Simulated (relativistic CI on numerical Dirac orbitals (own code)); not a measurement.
**Calculated levels, Fm X**

Method of calculation: Dirac-Coulomb-Breit CI, separate exchange-only KLI orbitals for each configuration, model QED (radiative potential, 1s self-energy scaled to tabulated hydrogen-like ionisation energies), unscaled Slater integrals (own radial code, finite nucleus).

Configuration list (outside the closed core [Xe] 4f14 5d10 6p6): 5f⁵6s², 5f⁷, 5f⁴6s²6d, 5f⁴6s²7s, 5f⁴6s²7p, 5f³6s²7s², 5f⁴6s²8s, 5f⁵7s². Levels of other configurations are missing.

The lowest level is 5f⁵6s² ⁶H°5/2, with 52 % of that term; Hund's rules for 5f⁵6s² give ⁶H° with J = 5/2, in agreement.

| No. | Configuration | Term | J | E (cm⁻¹) | % | Next component (%) | jj configuration (%) |
| --- | --- | --- | --- | --- | --- | --- | --- |
| 1 | 5f⁵6s² | ⁶H° | 5/2 | 0.0 | 52 | 31 ⁴G° | 5f5/2^5 (66) |
| 2 | 5f⁵6s² | ⁶H° | 7/2 | 10084.9 | 72 | 21 ⁴G° | 5f5/2^4 5f7/2 (75) |
| 3 | 5f⁵6s² | ⁶F° | 5/2 | 16211.8 | 33 | 19 ⁶H° | 5f5/2^4 5f7/2 (59) |
| 4 | 5f⁵6s² | ⁶F° | 3/2 | 17246.2 | 58 | 24 ⁴F° | 5f5/2^4 5f7/2 (81) |
| 5 | 5f⁵6s² | ⁶H° | 9/2 | 17982.2 | 79 | 9 ⁴G° | 5f5/2^3 5f7/2^2 (55) |
| 6 | 5f⁵6s² | ⁶F° | 1/2 | 18850.3 | 74 | 21 ⁴D° | 5f5/2^4 5f7/2 (62) |
| 7 | 5f⁵6s² | ⁶H° | 11/2 | 23697.4 | 68 | 15 ⁴I° | 5f5/2^3 5f7/2^2 (44) |
| 8 | 5f⁵6s² | ⁶F° | 7/2 | 24792.2 | 56 | 20 ⁴F° | 5f5/2^3 5f7/2^2 (49) |
| 9 | 5f⁵6s² | ⁴I° | 15/2 | 27332.8 | 21 | 19 ⁴M° | 5f5/2^4 5f7/2 (83) |
| 10 | 5f⁵6s² | ⁶H° | 13/2 | 27657.8 | 49 | 25 ⁴I° | 5f5/2^4 5f7/2 (43) |
| 11 | 5f⁵6s² | ⁶F° | 9/2 | 31656.9 | 60 | 13 ⁴F° | 5f5/2^3 5f7/2^2 (40) |
| 12 | 5f⁵6s² | ⁶F° | 5/2 | 33760.7 | 45 | 18 ²F° | 5f5/2^3 5f7/2^2 (71) |
| 13 | 5f⁵6s² | ⁶H° | 15/2 | 36819.7 | 37 | 35 ⁴M° | 5f5/2^3 5f7/2^2 (73) |
| 14 | 5f⁵6s² | ⁶F° | 11/2 | 37329.8 | 41 | 23 ⁴G° | 5f5/2^4 5f7/2 (40) |
| 15 | 5f⁵6s² | ⁴F° | 3/2 | 37817.4 | 66 | 26 ⁶F° | 5f5/2^3 5f7/2^2 (79) |
| 16 | 5f⁵6s² | ⁴I° | 9/2 | 38792.4 | 54 | 20 ²H° | 5f5/2^3 5f7/2^2 (59) |
| 17 | 5f⁵6s² | ⁴L° | 13/2 | 39603.9 | 45 | 26 ⁶H° | 5f5/2^3 5f7/2^2 (45) |
| 18 | 5f⁵6s² | ⁴K° | 11/2 | 39812.6 | 41 | 21 ⁶F° | 5f5/2^3 5f7/2^2 (52) |
| 19 | 5f⁵6s² | ⁴P° | 5/2 | 40562.0 | 31 | 22 ⁶P° | 5f5/2^3 5f7/2^2 (56) |
| 20 | 5f⁵6s² | ⁴G° | 7/2 | 43511.1 | 41 | 20 ⁶F° | 5f5/2^3 5f7/2^2 (64) |
| 21 | 5f⁵6s² | ⁴M° | 17/2 | 44468.0 | 63 | 17 ⁴L° | 5f5/2^3 5f7/2^2 (95) |
| 22 | 5f⁵6s² | ²P° | 1/2 | 44788.8 | 66 | 17 ⁶F° | 5f5/2^3 5f7/2^2 (59) |
| 23 | 5f⁵6s² | ⁶P° | 3/2 | 47084.8 | 48 | 36 ⁴P° | 5f5/2^3 5f7/2^2 (67) |
| 24 | 5f⁵6s² | ⁴G° | 9/2 | 49811.4 | 44 | 31 ⁴H° | 5f5/2^3 5f7/2^2 (83) |
| 25 | 5f⁵6s² | ⁴L° | 15/2 | 50207.1 | 50 | 28 ⁴K° | 5f5/2^3 5f7/2^2 (80) |
| 26 | 5f⁵6s² | ²G° | 7/2 | 50404.9 | 37 | 31 ⁴H° | 5f5/2^3 5f7/2^2 (47) |
| 27 | 5f⁵6s² | ⁴M° | 19/2 | 51203.4 | 56 | 20 ²N° | 5f5/2^3 5f7/2^2 (76) |
| 28 | 5f⁵6s² | ⁴I° | 9/2 | 52114.0 | 28 | 20 ²G° | 5f5/2^4 5f7/2 (40) |
| 29 | 5f⁵6s² | ⁴H° | 11/2 | 52549.2 | 33 | 20 ⁴I° | 5f5/2^3 5f7/2^2 (63) |
| 30 | 5f⁵6s² | ⁴F° | 5/2 | 52756.4 | 47 | 31 ⁴G° | 5f5/2^3 5f7/2^2 (48) |

Energies count from the lowest computed level; ° marks odd parity. Filled j subshells are mostly left out of the jj labels.

The mean weight of the leading LS term, summed over parents, in these 30 levels is 50 %, and that of the leading jj configuration (from the same eigenvectors) 62 %, so jj coupling describes them better and the LS labels are nominal.

At this charge energies of transitions that change n are usually good to better than 1 %, and those within a shell (Δn = 0) to a few per cent. Terms inside the open d or f shell come out 10 to 20 % too wide with unscaled integrals. Levels and lines within the n = 5 or 6 shells can be off by up to 10 % or somewhat more, and those that change n by about 2 %, since core polarisation is missing.

LS names give the leading component of a level, which can be under half, so a name can repeat, a term be missing and a line seem to break the LS rules.

The calculation behind this took 3.2 s of wall time on one thread (processor not recorded).
